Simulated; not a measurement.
Reactions of CH6FGeNO, SMILES `[CH3][Ge]([NH2])([OH])[F]`.

Calculated with an electronic-structure code (gas phase, PBE0-D4/def2-TZVP geometries, no zero-point term in ΔE). CCSD(T)/CBS adds triple-zeta CCSD(T) − MP2 to the extrapolated MP2 energy (def2 sets, frozen cores). This one scheme is used for every species. Functionals use def2-TZVPP. B3LYP here is the variant with VWN-RPA as its local correlation; programs differ in this. For Ge outer-core shells are correlated without core-valence functions, which leaves a few kJ/mol of doubt a bond. Scalar relativity is left out up to krypton. Each species was taken in one conformer, which may not be the lowest.

```csv
reaction,CCSD(T)/CBS(def2) (kcal/mol)
`[CH3][Ge]([NH2])([OH])[F]` + H–F → `[CH3][Ge]([NH2])([F])[F]` + H₂O,-7.5
`[CH3][Ge]([NH2])([OH])[F]` → `[CH3][Ge][NH2]` + `OF`,?
`[CH3][Ge]([NH2])([OH])[F]` + H₂ → `[CH3][GeH]([NH2])[F]` + H₂O,?
`[CH3][Ge]([NH2])([OH])[F]` → CH₃NH₂ + `[OH][Ge][F]`,34.4
`[CH3][Ge]([NH2])([OH])[F]` → `[CH3][Ge][F]` + `NO`,99.5
`[CH3][Ge]([NH2])([OH])[F]` + HCl → `[CH3][Ge]([NH2])([OH])[Cl]` + H–F,?
`[CH3][Ge]([NH2])([OH])[F]` + HCl → `[CH3][Ge]([OH])([F])[Cl]` + NH₃,-14.9
`[CH3][Ge]([NH2])([OH])[F]` → `[NH2][Ge][F]` + CH₃OH,44.1
`[CH3][Ge]([NH2])([OH])[F]` + `NC(O)=S` → `[NH2][Ge]([NH2])([OH])[F]` + `CC(O)=S`,1.3
`[CH3][Ge]([NH2])([OH])[F]` + H₂ → `[NH2][GeH]([OH])[F]` + CH₄,-5.2
```

(1) Fill in the missing values. (An estimate is asked.)

Largest T1 diagnostic: 0.017, for `CC(O)=S`.

Answers

(1) The calculation gave: `[CH3][Ge]([NH2])([OH])[F]` → `[CH3][Ge][NH2]` + `OF`: +153.2 kcal/mol; `[CH3][Ge]([NH2])([OH])[F]` + H₂ → `[CH3][GeH]([NH2])[F]` + H₂O: +6.2 kcal/mol; `[CH3][Ge]([NH2])([OH])[F]` + HCl → `[CH3][Ge]([NH2])([OH])[Cl]` + H–F: -2.7 kcal/mol.

Wall-clock times of runs on species here (2 to 11 atoms): PBE0-D4/def2-TZVPP single point (23 runs), 0.05 to 12 s each on 2 to 4 threads; PBE0-D4/def2-TZVP vibrational analysis (21 runs), 0.15 s to 3.2 min each on 2 to 4 threads, plus one NVIDIA H100 GPU for one of the runs. They ran on various AMD EPYC, Arm Neoverse and Intel Xeon processors (where recorded). Some hosts and some GPUs were shared, so the times are rough. The program was a development build.
